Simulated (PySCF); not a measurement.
Sn(Me)(OSiH3)3, SMILES [CH3][Sn]([O][SiH3])([O][SiH3])[O][SiH3] (GFN2-xTB optimised geometry):

```
20

C     -2.344    -2.264     4.202
Sn    -0.792    -1.180     3.195
O     -1.036    -1.089     1.276
Si    -0.431    -0.287     0.000
O      0.969    -1.943     3.448
Si     2.467    -1.802     2.834
O     -0.638     0.661     3.775
Si     0.391     1.910     3.632
H     -2.922    -1.563     4.796
H     -2.973    -2.738     3.454
H     -1.882    -3.012     4.840
H      1.036    -0.287     0.000
H     -0.985    -1.077    -1.098
H     -0.935     1.089     0.000
H      3.235    -2.542     3.834
H      2.887    -0.399     2.737
H      2.521    -2.436     1.515
H      1.558     1.686     4.489
H     -0.449     3.004     4.116
H      0.817     2.111     2.242
```

Calculation: PBE0/def2-SVP, def2 effective core potentials past Kr (PySCF 2.14.0).

Q: What are the frontier orbital energies and the dipole moment?

A: HOMO-2 -8.32 eV, HOMO-1 -8.29 eV, HOMO -8.29 eV, LUMO -0.94 eV, LUMO+1 0.71 eV; dipole moment 1.84 D.

On the same geometry PBE/def2-SVP, def2 effective core potentials past Kr (PySCF 2.14.0) gives HOMO-2 -6.79 eV, HOMO-1 -6.79 eV, HOMO -6.77 eV, LUMO -1.91 eV, LUMO+1 -0.19 eV; dipole moment 1.98 D.
